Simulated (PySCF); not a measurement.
Species: C4H3NO3.
Bonds: O1–N2 (double), N2–O3, N2–C4, C4–C5 (aromatic), C5–C6 (aromatic), C6–C7 (aromatic), C7–O8 (aromatic), C4–O8 (aromatic). Hydrogens: H9 on C5; H10 on C6; H11 on C7.

The calculation used PBE0-D3(BJ)/def2-TZVP geometry optimisation, gas phase (PySCF 2.14.0).

Task: List the bond lengths, angles and torsions at this level.

Result: 
```json
{"bond": "O1=N2, N2–O3", "length (pm)": "121.4", "order": "double/single"}
{"bond": "N2–C4", "length (pm)": "142.5", "order": "single"}
{"bond": "C4–C5", "length (pm)": "135.7", "order": "aromatic"}
{"bond": "C5–C6", "length (pm)": "141.8", "order": "aromatic"}
{"bond": "C6–C7", "length (pm)": "136.0", "order": "aromatic"}
{"bond": "C7–O8", "length (pm)": "134.5", "order": "aromatic"}
{"bond": "C4–O8", "length (pm)": "134.0", "order": "aromatic"}
{"bond": "C5–H9", "length (pm)": "107.7", "order": "single"}
{"bond": "C6–H10", "length (pm)": "107.8", "order": "single"}
{"bond": "C7–H11", "length (pm)": "107.7", "order": "single"}
```

Bonds in one row agree within 1 pm and their mean is given. Orders are formal, as drawn. A selection of angles:
```json
{"angle": "O1–N2–O3", "degrees": "126.2"}
{"angle": "O1–N2–C4", "degrees": "118.0"}
{"angle": "O3–N2–C4", "degrees": "115.8"}
{"angle": "N2–C4–C5", "degrees": "130.5"}
{"angle": "N2–C4–O8", "degrees": "117.5"}
{"angle": "C5–C4–O8", "degrees": "112.0"}
{"angle": "C4–C5–C6", "degrees": "104.9"}
{"angle": "C4–C5–H9", "degrees": "126.0"}
{"angle": "C6–C5–H9", "degrees": "129.1"}
{"angle": "C5–C6–C7", "degrees": "106.1"}
{"angle": "C5–C6–H10", "degrees": "127.4"}
{"angle": "C7–C6–H10", "degrees": "126.5"}
{"angle": "C6–C7–O8", "degrees": "110.9"}
{"angle": "C6–C7–H11", "degrees": "133.3"}
{"angle": "O8–C7–H11", "degrees": "115.8"}
{"angle": "C4–O8–C7", "degrees": "106.0"}
```

Torsions: O1–N2–C4–C5 -179° (antiperiplanar).

N2 (nitro nitrogen) is planar (angles 126.2°, 118.0° and 115.8°, sum 360.0°, 0.00 Å off the plane of its three neighbours). The 8 heavy atoms lie in one plane (0.003 Å rms). The 5-membered ring C4–C5–C6–C7–O8 has internal angles of 104.9° to 112.0°; it is planar, 0.00 Å rms from its mean plane, widest ring torsion 0°. Of the pairs four or more bonds apart, O3···H9 is among the closest relative to their van der Waals radii: 2.76 Å, 102 % of the sum of Bondi's values. The 3 C–C bonds span 1.357 Å (C4–C5, aromatic) to 1.418 Å (C5–C6, aromatic), a spread of 0.061 Å.

Point group: Cs (every atom within 0.08 Å of its image). PBE0-D3(BJ)/def2-TZVP frequencies: not computed here.

Cost: the PBE0-D3(BJ)/def2-TZVP geometry optimisation behind this (11 atoms in its input) took 6.1 min of wall time on one thread of Arm Neoverse V1, with a peak memory of 1.3 GiB. The host was shared with other jobs.
